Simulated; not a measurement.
Correlation energies from several functionals, in hartree. Species: Th4+ [Rn]; Fm40+ [Kr] 4d10 4f14. Method: non-relativistic Kohn-Sham, exchange-only LDA, spin-polarised, spherical densities, point nucleus; computed with a radial shooting solver on a logarithmic mesh with Libxc functionals. Every spin shell is full or empty, so the densities are truly spherical. Functionals are evaluated on that one density, not self-consistently.

functional     Th4+    Fm40+
PW92        -9.2435  -7.5577
PZ          -9.2551  -7.5821
Chachiyo    -9.1485  -7.5089
PBE         -5.4518  -4.1397
PBEsol      -6.0955  -4.6436
PW91        -5.8515  -4.5266
AM05        -8.7280  -7.1485
OP (B88)    -4.6806  -3.5277
revTPSS     -5.4913  -4.1600
SCAN        -5.4777  -4.1295
B95         -6.8350  -5.5491

Of two timed runs behind this, the shorter took 0.18 s of wall time and the longer 0.31 s, on one thread (processor not recorded).
